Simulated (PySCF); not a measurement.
Identify the unknown among the candidates.

All candidates are C3H11NOSi3.

| technique | computed result |
| --- | --- |
| 13C NMR | chemical shifts (computed TMS as zero) by class: 126.5 (1 C), 65.4 (1 C), 20.2 (1 C) ppm [GIAO PBE0/pcSseg-1] |
| Dipole | 3.59 D [PBE0/pcSseg-1] |
| NMR, other nuclei | isotropic shieldings of nuclei other than C and H, by class: -96 (1 N), 295 (1 O), 389 (1 Si), 465 (1 Si), 477 (1 Si) ppm [GIAO PBE0/pcSseg-1] |
| Rotational structure | rotational constants A, B, C: 1.094, 0.804, 0.562 GHz [GFN2-xTB] |
| 1H NMR | chemical shifts (computed TMS as zero) by class: 5.45 (1 H), 4.18 (1 H), 3.75 (1 H), 3.70 (3 H), 3.45 (1 H), 3.33 (1 H), 1.39 (3 H) ppm [GIAO PBE0/pcSseg-1] |

Electronic properties: PySCF, gas phase, density fitting. Levels stand in brackets. One conformer (not necessarily the lowest) at the GFN2-xTB geometry, without solvent, vibrations or thermal averaging. NMR classes are plain means over equivalent atoms (diastereotopic ones count apart unless rotation or inversion swaps them), as if these changed places fast.

Question: Which candidate is it?
A. `CCO[Si@H](C#N)[SiH2][SiH3]`
B. `CN[Si@@H]1C(=O)[SiH2][C@@H]1[SiH3]`
C. `NC[C@@H]1[SiH2][SiH2][SiH2]C1=O`
D. `C[SiH2]O[Si@H]1C=C[SiH2]N1`

Answer: A. It is `CCO[Si@H](C#N)[SiH2][SiH3]`. Numbering: `[CH3:1][CH2:2][O:3][Si@H:4]([C:5]#[N:6])[SiH2:7][SiH3:8]`. Its formula, C3H11NOSi3, gives 2 degrees of unsaturation: 0 rings and 2 π bonds in the structure found. 3 carbons fall into 3 classes; from least to most shielded: cyano carbon [C5] (126.5 ppm), sp3 carbon bound to oxygen [C2] (65.4 ppm), methyl carbon [C1] (20.2 ppm). Hydrogen classes from least to most shielded: 1 H on an oxygen-bound silicon, Si4 (5.45 ppm), 1 H on an sp3 carbon bound to oxygen, C2 (4.18 ppm), 1 H on an sp3 carbon bound to oxygen, C2 (3.75 ppm), 3 H on an SiH3 silicon, Si8 (3.70 ppm), 1 H on an SiH2 silicon, Si7 (3.45 ppm), 1 H on an SiH2 silicon, Si7 (3.33 ppm), 3 H on a methyl carbon, C1 (1.39 ppm, a mean of values up to 0.6 ppm apart in this geometry). The other shieldings belong to: -96 ppm, cyano nitrogen [N6]; 295 ppm, silyl ether oxygen [O3]; 389 ppm, oxygen-bound silicon [Si4]; 465 ppm, SiH3 silicon [Si8]; 477 ppm, SiH2 silicon [Si7]. The optimised geometry has point group C1 and is an asymmetric top.

The others, at the same levels:
- `C[SiH2]O[Si@H]1C=C[SiH2]N1` fails: its computed 13C shifts are 159.1 (1 C), 156.0 (1 C), -0.4 (1 C) ppm, 1H shifts are 7.44 (1 H), 7.42 (1 H), 5.32 (1 H), 5.27 (1 H), 5.24 (1 H), 5.22 (1 H), 5.14 (1 H), 0.42 (1 H), 0.24 (3 H) ppm and rotational constant A is 1.994 GHz (against 1.094 GHz).
- `NC[C@@H]1[SiH2][SiH2][SiH2]C1=O` fails: its computed 13C shifts are 250.8 (1 C), 54.5 (1 C), 41.9 (1 C) ppm, 1H shifts are 4.36 (1 H), 4.20 (1 H), 3.91 (1 H), 3.79 (1 H), 3.69 (1 H), 3.56 (1 H), 3.54 (1 H), 2.83 (1 H), 2.67 (1 H), 1.34 (2 H) ppm and rotational constant A is 1.300 GHz (against 1.094 GHz).
- `CN[Si@@H]1C(=O)[SiH2][C@@H]1[SiH3]` fails: its computed 13C shifts are 315.0 (1 C), 31.4 (1 C), -6.2 (1 C) ppm, 1H shifts are 5.64 (1 H), 5.01 (1 H), 4.86 (1 H), 4.55 (3 H), 2.85 (3 H), 0.42 (1 H), -0.10 (1 H) ppm and rotational constant A is 1.345 GHz (against 1.094 GHz).

Each candidate is one conformer, not necessarily the lowest. Dipoles, sizes and rotational constants follow the conformer. The torsions of the flexible species, by atom-mapped SMILES:
- `[CH3:1][CH2:2][O:3][Si@H:4]([C:5]#[N:6])[SiH2:7][SiH3:8]`: C1–C2–O3–Si4 -171°, C2–O3–Si4–C5 -56°, O3–Si4–Si7–Si8 30°
- `[CH3:1][NH:2][Si@@H:3]1[C:4](=[O:5])[SiH2:6][C@@H:7]1[SiH3:8]`: C1–N2–Si3–C4 170°

The conformers of `C[SiH2]O[Si@H]1C=C[SiH2]N1` and `NC[C@@H]1[SiH2][SiH2][SiH2]C1=O` aren't listed.

Timing: 4 timed runs behind this (PBE0/pcSseg-1 NMR shielding; inputs of 19 atoms) took 41 s to 2.2 min of wall time each, on one thread of various AMD EPYC, Arm Neoverse and Intel Xeon processors (where recorded). Some hosts were shared, so the times are rough.
